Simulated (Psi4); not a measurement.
The Psi4 input:
```
memory 2 GB

molecule {
0 2
  C     0.84692229    1.66620199   -0.08747240
  C     0.09879661    0.62624235    0.04234718
  C    -0.68909255   -0.45553461    0.18070429
  C    -0.31450294   -1.74723046   -0.10483390
  H     1.47874189    2.03273611    0.71229901
  H     0.89057657    2.24159017   -1.00409682
  H    -1.69512568   -0.27739734    0.54712238
  H     0.67137918   -1.97107091   -0.46990799
  H    -0.99831246   -2.56393367    0.03011240
}

set basis sto-3g
set reference uhf

energy('ccsd(t)')
print_variables()
```

Problem. Predict the nuclear repulsion energy from CCSD(T)/STO-3G run with Psi4.

Solution. 96.6893 Eh

Problem. Predict the coupled-cluster correlation energy (without the perturbative part) from CCSD(T)/STO-3G.

Solution. -0.2573 Eh

The nuclear repulsion energy depends on the geometry alone. The correlation energy belongs to the UHF state on which the SCF converged, which is strongly spin-contaminated (⟨S²⟩ = 1.31, well above a pure doublet's value) and isn't shown to be the lowest.
